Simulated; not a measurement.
Al+, configuration [Ne] 3s2. Calculated with a radial shooting solver on a logarithmic mesh with Libxc functionals: non-relativistic Kohn-Sham, AM05, spin-polarised, spherical densities, point nucleus.

Unscreened Slater integrals over Kohn-Sham orbitals (eV). They are taken over the spin-up orbitals. Empty in this configuration: 3p.

\begin{tabular}{lr}
integral & value \\ \hline
F0(3s,3s) & 10.298 \\
F0(3s,2p) & 13.682 \\
G1(3s,2p) & 0.89248 \\
F0(3s,2s) & 13.624 \\
G0(3s,2s) & 0.70418 \\
F0(3s,1s) & 14.745 \\
G0(3s,1s) & 0.32141 \\
F0(3s,3p) & 9.2603 \\
G1(3s,3p) & 6.0298 \\
F0(2p,2p) & 41.589 \\
F2(2p,2p) & 18.939 \\
F0(2p,2s) & 40.161 \\
G1(2p,2s) & 24.028 \\
F0(2p,1s) & 59.059 \\
G1(2p,1s) & 7.6845 \\
F0(2p,3p) & 11.547 \\
F2(2p,3p) & 1.6026 \\
G0(2p,3p) & 0.65634 \\
G2(2p,3p) & 0.62025 \\
F0(2s,2s) & 39.277 \\
F0(2s,1s) & 55.677 \\
G0(2s,1s) & 4.3634 \\
F0(2s,3p) & 11.480 \\
G1(2s,3p) & 0.51564 \\
F0(1s,1s) & 211.94 \\
F0(1s,3p) & 12.383 \\
G1(1s,3p) & 0.41281 \\
F0(3p,3p) & 8.4948 \\
F2(3p,3p) & 4.3393 \\
\end{tabular}

Time and hardware: the run behind this took 0.12 s of wall time on one thread (processor not recorded).
